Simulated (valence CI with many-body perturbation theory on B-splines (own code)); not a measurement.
# Lr80+: calculated level list

Method: relativistic CI+MBPT: five valence electrons over a frozen Dirac-Fock core [Ar], a basis of 7 s, 7 p, 8 d, 6 f, 4 g, 1 h functions for each j, with the one-electron correlation potential Σ1 (screened to all orders), the two-electron term Σ2, the three-electron term Σ3, Breit, model QED; selected single and double excitations, second order for the rest (own B-spline code, finite nucleus).

The last digits are not significant, and no measured levels were compared; by estimate large intervals hold to a few tenths of a per cent, small ones and those within an open d or f shell to about a per cent. The list stops below the first excitations out of the core. Only levels of the ground parity were solved; by the run's estimate the other parity begins above the list, which can be wrong where configurations are misplaced.

Levels 1 to 10 of 10, with energies above the lowest level, (3d3/2^4 3d5/2) J=5/2. "Leading %" is the weight of the configuration and term that name the level; weights of strongly mixed levels are sums over their largest components and can fall short. In the jj column 3d3/2^4 stands for four electrons in 3d with j = 3/2. Lifetimes count E1, E2, E3, M1 and M2 decay at the calculated energies, and are blank where another channel may lead or the interval is too uncertain; long ones can be off by a factor of two.

| No. | Configuration | Term | J | E (eV) | Leading % | Second component | Lifetime | g | Leading jj |
| --- | --- | --- | --- | --- | --- | --- | --- | --- | --- |
| 1 | 3d5 | 2D | 5/2 | 0.00 | 29 | 21 % 3d5 2F |  | 1.198 | 3d3/2^4 3d5/2 (100 %) |
| 2 | 3d5 | 6S | 5/2 | 318.56 | 27 | 26 % 3d5 4P | 2.15 ns | 1.291 | 3d3/2^3 3d5/2^2 (100 %) |
| 3 | 3d5 | 2H | 11/2 | 332.76 | 48 | 26 % 3d5 4G |  | 1.071 | 3d3/2^3 3d5/2^2 (100 %) |
| 4 | 3d5 | 4G | 7/2 | 333.62 | 29 | 28 % 3d5 2F | 5.27 ns | 1.149 | 3d3/2^3 3d5/2^2 (100 %) |
| 5 | 3d5 | 4D | 3/2 | 338.64 | 36 | 25 % 3d5 4P | 2.52 ns | 1.081 | 3d3/2^3 3d5/2^2 (100 %) |
| 6 | 3d5 | 2G | 9/2 | 343.92 | 39 | 23 % 3d5 4F | 8.23 μs | 1.110 | 3d3/2^3 3d5/2^2 (100 %) |
| 7 | 3d5 | 2D | 5/2 | 351.67 | 44 | 22 % 3d5 2F | 346 ns | 1.105 | 3d3/2^3 3d5/2^2 (100 %) |
| 8 | 3d5 | 2F | 7/2 | 357.50 | 38 | 38 % 3d5 2G | 79.9 ns | 1.042 | 3d3/2^3 3d5/2^2 (100 %) |
| 9 | 3d5 | 2S | 1/2 | 361.99 | 38 | 29 % 3d5 4P | 2.21 μs | 1.658 | 3d3/2^3 3d5/2^2 (99 %) |
| 10 | 3d5 | 2D | 3/2 | 390.08 | 69 | 14 % 3d5 4F | 59.4 ns | 0.803 | 3d3/2^3 3d5/2^2 (99 %) |

The ionisation energy to 3d4 3P_0 of the next ion comes out as 10919 eV (NIST: 10920 ± 150 eV (theoretical)). All 10 levels together are meant to be complete up to 393.76 eV.

Cost: the run behind this needed 51 s of wall time on one thread of Arm Neoverse N1. The host was shared, so the time is rough.
